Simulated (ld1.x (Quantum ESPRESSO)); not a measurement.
## Pseudopotential generation for Np: TM, LDA (PZ), scalar-relativistic.

ld1.x (Quantum ESPRESSO) 7.5 was run on this input:

```
&input
   title='Np', zed=93., rel=1, dft='PZ', iswitch=3,
   config='[Rn] 5f4 6d1 7s0 7p0',
   nld=4, rlderiv=3.35, eminld=-5.0, emaxld=5.0, deld=0.02
 /
 &inputp
   pseudotype=2, tm=.true., lloc=3,
   nlcc=.true., new_core_ps=.true., rcore=1.10,
   file_pseudopw='Np.UPF', file_wfcaegen='ae.wfc', file_wfcncgen='nc.wfc', file_beta='beta', file_chi='chi'
 /
4
7S  1  0   0.00   0.00  2.35  2.35  0.0
6P  2  1   6.00   0.00  1.60  1.60  0.0
6D  3  2   1.00   0.00  3.10  3.10  0.0
5F  4  3   4.00   0.00  1.60  1.60  0.0
 &test
   configts(1)='5f4 6p6 6d1 7s0 7p0'
 /
```

Command:

```bash
ld1.x < Np.in > Np.out
```

The program printed (shortened: banner, matrices, multipoles, cross overlaps and the repeated all-electron block are left out):

```
Program LD1 v.7.5
     --------------------------- All-electron run ----------------------------

     Np
     scalar relativistic calculation

     atomic number is 93.00
     dft =PZ   lsd =0 sic =0 latt =0  beta=0.20 tr2=1.0E-14
     Exchange-correlation= PZ
                           (   1   1   0   0   0   0   0)
     mesh =1293 r(mesh) = 101.23054 a.u. xmin = -7.00 dx = 0.01250
     1 Ry =  13.60569312 eV, c = 137.03599908

     n l     nl                  e(Ry)          e(Ha)          e(eV)
     1 0     1S 1( 2.00)     -8757.7654     -4378.8827   -119155.4684
     2 0     2S 1( 2.00)     -1645.2175      -822.6087    -22384.3243
     2 1     2P 1( 6.00)     -1361.2765      -680.6383    -18521.1108
     3 0     3S 1( 2.00)      -417.6484      -208.8242     -5682.3962
     3 1     3P 1( 6.00)      -339.1003      -169.5502     -4613.6951
     4 0     4S 1( 2.00)      -107.8626       -53.9313     -1467.5452
     4 1     4P 1( 6.00)       -82.2280       -41.1140     -1118.7683
     3 2     3D 1(10.00)      -272.2677      -136.1338     -3704.3904
     5 0     5S 1( 2.00)       -24.9526       -12.4763      -339.4975
     5 1     5P 1( 6.00)       -16.9563        -8.4781      -230.7022
     4 2     4D 1(10.00)       -56.8987       -28.4493      -774.1457
     6 0     6S 1( 2.00)        -4.6748        -2.3374       -63.6041
     5 2     5D 1(10.00)        -8.6779        -4.3389      -118.0684
     4 3     4F 1(14.00)       -30.1735       -15.0867      -410.5313
     6 1     6P 1( 6.00)        -2.7541        -1.3771       -37.4720
     5 3     5F 1( 4.00)        -1.3043        -0.6521       -17.7456
     6 2     6D 1( 1.00)        -1.0697        -0.5349       -14.5542
     7 0     7S 1( 0.00)        -1.1339        -0.5669       -15.4273
     7 1     7P 1( 0.00)        -0.7552        -0.3776       -10.2751

     final scf error:  3.6E-15 reached in  33 iterations

     Etot =  -57504.676126 Ry,  -28752.338063 Ha, -782390.976509 eV

     Ekin =   68024.479722 Ry,   34012.239861 Ha,  925520.195949 eV
     Encl = -145869.421312 Ry,  -72934.710656 Ha,-1984654.582404 eV
     Eh   =   21273.665384 Ry,   10636.832692 Ha,  289442.962812 eV
     Exc  =    -933.399919 Ry,    -466.699960 Ha,  -12699.552865 eV

     normalization and overlap integrals

     s(1S/1S) =  1.000000  <r> =   0.0134  <r2> =    0.0003  r(max) =   0.0080
     s(2S/2S) =  1.000000  <r> =   0.0564  <r2> =    0.0038  r(max) =   0.0476
     s(2P/2P) =  1.000000  <r> =   0.0527  <r2> =    0.0034  r(max) =   0.0410
     s(3S/3S) =  1.000000  <r> =   0.1455  <r2> =    0.0243  r(max) =   0.1343
     s(3P/3P) =  1.000000  <r> =   0.1500  <r2> =    0.0261  r(max) =   0.1377
     s(4S/4S) =  1.000000  <r> =   0.3147  <r2> =    0.1117  r(max) =   0.2989
     s(4P/4P) =  1.000000  <r> =   0.3397  <r2> =    0.1310  r(max) =   0.3222
     s(3D/3D) =  1.000000  <r> =   0.1365  <r2> =    0.0218  r(max) =   0.1127
     s(5S/5S) =  1.000000  <r> =   0.6521  <r2> =    0.4753  r(max) =   0.6172
     s(5P/5P) =  1.000000  <r> =   0.7353  <r2> =    0.6067  r(max) =   0.6907
     s(4D/4D) =  1.000000  <r> =   0.3522  <r2> =    0.1427  r(max) =   0.3222
     s(6S/6S) =  1.000000  <r> =   1.4332  <r2> =    2.2938  r(max) =   1.3066
     s(5D/5D) =  1.000000  <r> =   0.8617  <r2> =    0.8432  r(max) =   0.7826
     s(4F/4F) =  1.000000  <r> =   0.3474  <r2> =    0.1411  r(max) =   0.2808
     s(6P/6P) =  1.000000  <r> =   1.7683  <r2> =    3.5129  r(max) =   1.5760
     s(5F/5F) =  1.000000  <r> =   1.3786  <r2> =    2.3356  r(max) =   1.0176
     s(6D/6D) =  1.000000  <r> =   2.6951  <r2> =    8.3030  r(max) =   2.2365
     s(7S/7S) =  1.000000  <r> =   3.4251  <r2> =   13.0451  r(max) =   3.1343
     s(7P/7P) =  1.000000  <r> =   4.3697  <r2> =   21.2670  r(max) =   3.9745

     ------------------------ End of All-electron run ------------------------

     --------------------- Generating NC pseudopotential ---------------------

      Generating local pot.: lloc=3, matching radius rcloc =   1.6000

      Computing core charge for nlcc:

       r > 1.11 : true rho core
      Core charge pseudized with two Bessel functions
      Integrated core pseudo-charge :  27.73

      Wfc   7S  rcut= 2.322  Using Troullier-Martins method

      Wfc   6P  rcut= 1.596  Using Troullier-Martins method

      Wfc   6D  rcut= 3.134  Using Troullier-Martins method

     ------------------- End of pseudopotential generation -------------------

     Computing logarithmic derivative in   3.35741
     Computing logarithmic derivative in   3.35741
     Computing the partial wave expansion
     R is outside the sphere for l=    0 j= 0.00
     R is outside the sphere for l=    1 j= 0.00
     R is outside the sphere for l=    2 j= 0.00
       no projector for channel:   3

     ---------------------- Testing the pseudopotential ----------------------

     Np
     scalar relativistic calculation

     atomic number is 93.00   valence charge is 13.00
     dft =PZ   lsd =0 sic =0 latt =0  beta=0.20 tr2=1.0E-14
     mesh =1293 r(mesh) = 101.23054 xmin = -7.00 dx = 0.01250

     n l     nl             e AE (Ry)        e PS (Ry)    De AE-PS (Ry)
     4 3     5F   1( 4.00)       -1.30428       -1.30427       -0.00001
     2 1     6P   1( 6.00)       -2.75414       -2.75415        0.00001
     3 2     6D   1( 1.00)       -1.06971       -1.06972        0.00000
     1 0     7S   1( 0.00)       -1.13389       -1.13388       -0.00000
     3 1     7P   1( 0.00)       -0.75520       -0.75589        0.00068

     eps = 6.2E-15  iter = 19

     Etot =  -57504.676126 Ry,  -28752.338063 Ha, -782390.976509 eV
     Etotps =  -158.787171 Ry,     -79.393585 Ha,   -2160.409519 eV

     Ekin =      60.513905 Ry,      30.256953 Ha,     823.333621 eV
     Encl =    -205.010489 Ry,    -102.505245 Ha,   -2789.309804 eV
     Ehrt =      63.511897 Ry,      31.755948 Ha,     864.123374 eV
     Ecxc =     -90.015516 Ry,     -45.007758 Ha,   -1224.723489 eV
     (Ecc =     -74.147996 Ry,     -37.073998 Ha,   -1008.834875 eV)
     Epseu=      12.213033 Ry,       6.106517 Ha,     166.166779 eV

     ---------------------- End of pseudopotential test ----------------------
```

Note: ghost states, extra bound levels that the all-electron valence spectrum of the same l lacks: s at -169.4 eV, p at -119.5 eV, s at -71.1 eV, d at -29.1 eV. A true bound ghost makes a file unfit for plane-wave use.

Generation and configuration tests took about 2.8 s on one core of a shared server CPU.

Transferability test of the new file with ld1.x, input:

```
&input
   title='Np', zed=93., rel=1, dft='PZ', iswitch=2,
   config='[Rn] 5f4 6d1 7s0 7p0'
 /
 &test
   file_pseudo='Np.UPF', nconf=10,
   configts(1)='5f4 6p6 6d1 7s0 7p0',
   configts(2)='5f4 6p6 6d1 7s2 7p0',
   configts(3)='5f4 6p6 6d1 7s1 7p0',
   configts(4)='5f4 6p6 6d0 7s0 7p0',
   configts(5)='5f5 6p6 6d1 7s0 7p0',
   configts(6)='5f3 6p6 6d2 7s2 7p0',
   configts(7)='5f4 6p6 6d1.5 7s1.5 7p0',
   configts(8)='5f4 6p6 6d1 7s0 7p2',
   configts(9)='5f4 6p6 6d1 7s0 7p0', lsdts(9)=1,
   configts(10)='5f4 6p6 6d1 7s2 7p0', lsdts(10)=1
 /
```

```bash
ld1.x < Np.test.in > Np.test.out
```

Pseudopotential blocks of its output, shortened (energy terms left out; the distinct warnings before each block abridged to one line each):

```
     ---------------------- Testing the pseudopotential ----------------------

     n l     nl             e AE (Ry)        e PS (Ry)    De AE-PS (Ry)
     4 3     5F   1( 4.00)       -1.30428       -1.30427       -0.00001
     2 1     6P   1( 6.00)       -2.75414       -2.75415        0.00001
     3 2     6D   1( 1.00)       -1.06971       -1.06972        0.00000
     1 0     7S   1( 0.00)       -1.13389       -1.13388       -0.00000
     3 1     7P   1( 0.00)       -0.75520       -0.75589        0.00068

     eps = 4.8E-15  iter = 19

     Etot =  -57504.676126 Ry,  -28752.338063 Ha, -782390.976508 eV
     Etotps =  -158.787171 Ry,     -79.393585 Ha,   -2160.409520 eV

     ---------------------- End of pseudopotential test ----------------------

          ---------------------- Testing the pseudopotential ----------------------

     n l     nl             e AE (Ry)        e PS (Ry)    De AE-PS (Ry)
     4 3     5F   1( 4.00)       -0.32409       -0.32060       -0.00349
     2 1     6P   1( 6.00)       -1.77320       -1.77693        0.00373
     3 2     6D   1( 1.00)       -0.17785       -0.17987        0.00202
     1 0     7S   1( 2.00)       -0.32921       -0.32861       -0.00060
     3 1     7P   1( 0.00)       -0.08909       -0.08978        0.00069

     eps = 3.9E-15  iter = 18

     Etot =  -57506.117056 Ry,  -28753.058528 Ha, -782410.581360 eV
     Etotps =  -160.227488 Ry,     -80.113744 Ha,   -2180.006037 eV
     dEtot_ae =      -1.440930 Ry
     dEtot_ps =      -1.440317 Ry,   Delta E=      -0.000613 Ry

     ---------------------- End of pseudopotential test ----------------------

          ---------------------- Testing the pseudopotential ----------------------

     n l     nl             e AE (Ry)        e PS (Ry)    De AE-PS (Ry)
     4 3     5F   1( 4.00)       -0.78111       -0.77810       -0.00302
     2 1     6P   1( 6.00)       -2.23141       -2.23299        0.00157
     3 2     6D   1( 1.00)       -0.59764       -0.59868        0.00104
     1 0     7S   1( 1.00)       -0.71533       -0.71446       -0.00086
     3 1     7P   1( 0.00)       -0.40640       -0.40711        0.00071

     eps = 5.7E-15  iter = 22

     Etot =  -57505.599032 Ry,  -28752.799516 Ha, -782403.533288 eV
     Etotps =  -159.709917 Ry,     -79.854958 Ha,   -2172.964118 eV
     dEtot_ae =      -0.922906 Ry
     dEtot_ps =      -0.922746 Ry,   Delta E=      -0.000160 Ry

     ---------------------- End of pseudopotential test ----------------------

          ---------------------- Testing the pseudopotential ----------------------

     n l     nl             e AE (Ry)        e PS (Ry)    De AE-PS (Ry)
     4 3     5F   1( 4.00)       -2.00739       -2.00657       -0.00082
     2 1     6P   1( 6.00)       -3.44637       -3.44850        0.00213
     3 2     6D   1( 0.00)       -1.67151       -1.67327        0.00175
     1 0     7S   1( 0.00)       -1.64179       -1.64191        0.00012
     3 1     7P   1( 0.00)       -1.17741       -1.17914        0.00174

     eps = 4.9E-15  iter = 16

     Etot =  -57503.310887 Ry,  -28751.655443 Ha, -782372.401480 eV
     Etotps =  -157.420626 Ry,     -78.710313 Ha,   -2141.816728 eV
     dEtot_ae =       1.365239 Ry
     dEtot_ps =       1.366545 Ry,   Delta E=      -0.001306 Ry

     ---------------------- End of pseudopotential test ----------------------

          ---------------------- Testing the pseudopotential ----------------------

     n l     nl             e AE (Ry)        e PS (Ry)    De AE-PS (Ry)
     4 3     5F   1( 5.00)       -0.48475       -0.47245       -0.01231  !
     2 1     6P   1( 6.00)       -1.99416       -1.99355       -0.00061
     3 2     6D   1( 1.00)       -0.47245       -0.47285        0.00040
     1 0     7S   1( 0.00)       -0.62981       -0.62887       -0.00094
     3 1     7P   1( 0.00)       -0.35385       -0.35463        0.00078

     eps = 8.9E-15  iter = 15

     Etot =  -57505.557250 Ry,  -28752.778625 Ha, -782402.964817 eV
     Etotps =  -159.657328 Ry,     -79.828664 Ha,   -2172.248606 eV
     dEtot_ae =      -0.881124 Ry
     dEtot_ps =      -0.870157 Ry,   Delta E=      -0.010968 Ry

     ---------------------- End of pseudopotential test ----------------------

          BEWARE! Errors in PS-KS equations
     Warning: n=1, l=0 expected 0 nodes, found 3
     Warning: n=2, l=1 expected 0 nodes, found 2
     Warning: n=3, l=1 expected 1 nodes, found 2
     ---------------------- Testing the pseudopotential ----------------------

     n l     nl             e AE (Ry)        e PS (Ry)    De AE-PS (Ry)
     4 3     5F   1( 3.00)       -0.56154       -0.00000       -0.56154  !
     2 1     6P   1( 6.00)       -1.93204       -0.00935       -1.92268  !
     3 2     6D   1( 2.00)       -0.23651       -0.00639       -0.23012  !
     1 0     7S   1( 2.00)       -0.35682       -0.00226       -0.35457  !
     3 1     7P   1( 0.00)       -0.09555       -0.09555        0.00000

     eps = 6.2E-15  iter = 42

     Etot =  -57505.879331 Ry,  -28752.939665 Ha, -782407.346939 eV
     Etotps =   -76.469455 Ry,     -38.234727 Ha,   -1040.419933 eV
     dEtot_ae =      -1.203205 Ry
     dEtot_ps =      82.317716 Ry,   Delta E=     -83.520921 Ry

     ---------------------- End of pseudopotential test ----------------------

          ---------------------- Testing the pseudopotential ----------------------

     n l     nl             e AE (Ry)        e PS (Ry)    De AE-PS (Ry)
     4 3     5F   1( 4.00)       -0.29324       -0.29026       -0.00298
     2 1     6P   1( 6.00)       -1.74288       -1.74450        0.00163
     3 2     6D   1( 1.50)       -0.16052       -0.16128        0.00076
     1 0     7S   1( 1.50)       -0.31784       -0.31747       -0.00037
     3 1     7P   1( 0.00)       -0.08507       -0.08545        0.00037

     eps = 4.8E-15  iter = 20

     Etot =  -57506.039941 Ry,  -28753.019970 Ha, -782409.532156 eV
     Etotps =  -160.151205 Ry,     -80.075603 Ha,   -2178.968149 eV
     dEtot_ae =      -1.363815 Ry
     dEtot_ps =      -1.364034 Ry,   Delta E=       0.000219 Ry

     ---------------------- End of pseudopotential test ----------------------

          ---------------------- Testing the pseudopotential ----------------------

     n l     nl             e AE (Ry)        e PS (Ry)    De AE-PS (Ry)
     4 3     5F   1( 4.00)       -0.52497       -0.52366       -0.00132
     2 1     6P   1( 6.00)       -1.97484       -1.97387       -0.00097
     3 2     6D   1( 1.00)       -0.33410       -0.33355       -0.00055
     1 0     7S   1( 0.00)       -0.45301       -0.45278       -0.00023
     3 1     7P   1( 2.00)       -0.17697       -0.17701        0.00004

     eps = 1.9E-15  iter = 17

     Etot =  -57505.602125 Ry,  -28752.801063 Ha, -782403.575371 eV
     Etotps =  -159.714194 Ry,     -79.857097 Ha,   -2173.022309 eV
     dEtot_ae =      -0.925999 Ry
     dEtot_ps =      -0.927023 Ry,   Delta E=       0.001023 Ry

     ---------------------- End of pseudopotential test ----------------------

          ---------------------- Testing the pseudopotential ----------------------

     n l     nl             e AE (Ry)        e PS (Ry)    De AE-PS (Ry)
     4 3     5F   1( 4.00)       -1.36438       -1.36582        0.00143
     2 1     6P   1( 3.00)       -2.80743       -2.81075        0.00332
     3 2     6D   1( 1.00)       -1.10531       -1.10667        0.00137
     1 0     7S   1( 0.00)       -1.15924       -1.15625       -0.00298
     3 1     7P   1( 0.00)       -0.77059       -0.77167        0.00108
     4 3     5F   2( 0.00)       -1.20758       -1.20181       -0.00578  !
     2 1     6P   2( 3.00)       -2.66989       -2.66380       -0.00610  !
     3 2     6D   2( 0.00)       -1.01212       -1.00954       -0.00258
     1 0     7S   2( 0.00)       -1.08928       -1.09148        0.00220
     3 1     7P   2( 0.00)       -0.72333       -0.72299       -0.00034

     eps = 4.1E-15  iter = 21

     Etot =  -57504.855317 Ry,  -28752.427658 Ha, -782393.414523 eV
     Etotps =  -158.974633 Ry,     -79.487317 Ha,   -2162.960074 eV
     dEtot_ae =      -0.179191 Ry
     dEtot_ps =      -0.187462 Ry,   Delta E=       0.008271 Ry

     ---------------------- End of pseudopotential test ----------------------

          ---------------------- Testing the pseudopotential ----------------------

     n l     nl             e AE (Ry)        e PS (Ry)    De AE-PS (Ry)
     4 3     5F   1( 4.00)       -0.37719       -0.37474       -0.00245
     2 1     6P   1( 3.00)       -1.81978       -1.82659        0.00681  !
     3 2     6D   1( 1.00)       -0.20205       -0.20517        0.00311
     1 0     7S   1( 1.00)       -0.34476       -0.34202       -0.00274
     3 1     7P   1( 0.00)       -0.09519       -0.09609        0.00089
     4 3     5F   2( 0.00)       -0.22713       -0.21803       -0.00910  !
     2 1     6P   2( 3.00)       -1.68989       -1.68740       -0.00248
     3 2     6D   2( 0.00)       -0.13717       -0.13700       -0.00017
     1 0     7S   2( 1.00)       -0.30288       -0.30385        0.00097
     3 1     7P   2( 0.00)       -0.07860       -0.07878        0.00019

     eps = 5.5E-15  iter = 26

     Etot =  -57506.283382 Ry,  -28753.141691 Ha, -782412.844343 eV
     Etotps =  -160.401381 Ry,     -80.200690 Ha,   -2182.371962 eV
     dEtot_ae =      -1.607256 Ry
     dEtot_ps =      -1.614210 Ry,   Delta E=       0.006953 Ry

     ---------------------- End of pseudopotential test ----------------------
```
